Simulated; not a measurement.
Level of theory: PBE0-D3(BJ)/def2-SVP. Isolated molecules, 0 K electronic values unless said otherwise. One relaxed conformer stands for a flexible species; it need not be the lowest.  In the def2 sets, heavy atoms carry core potentials.

Reference species (SMILES): `C[N](C)[Sn]([CH2]C(F)(F)F)([N](C)C)[N](C)C` (neutral, multiplicity 1).

```json
{
 "HOMO–LUMO gap": "5.96 eV",
 "adiabatic ionisation energy (no zero-point term)": "6.87 eV",
 "vertical ionisation energy (Delta-SCF)": "7.22 eV",
 "LUMO": "0.22 eV"
}
```

After one change: the HOMO–LUMO gap drops by 0.15 eV; the adiabatic ionisation energy (no zero-point term) rises by 0.20 eV; the vertical ionisation energy (Delta-SCF) increases by 0.16 eV; the LUMO falls by 0.29 eV.

Question: What was changed between the two runs? The new species is one of these.
A) `C[N](C)[Sn]([N](C)C)([N](C)C)[C](C)(C)C`
B) `C=[CH][Sn]([N](C)C)([N](C)C)[N](C)C`
C) `C[N](C)[Sn]([CH2]c1ccccc1)([N](C)C)[N](C)C`
D) `C[N](C)[Sn]([N](C)C)([N](C)C)[C](F)(F)F`

Answer: D, `C[N](C)[Sn]([N](C)C)([N](C)C)[C](F)(F)F`
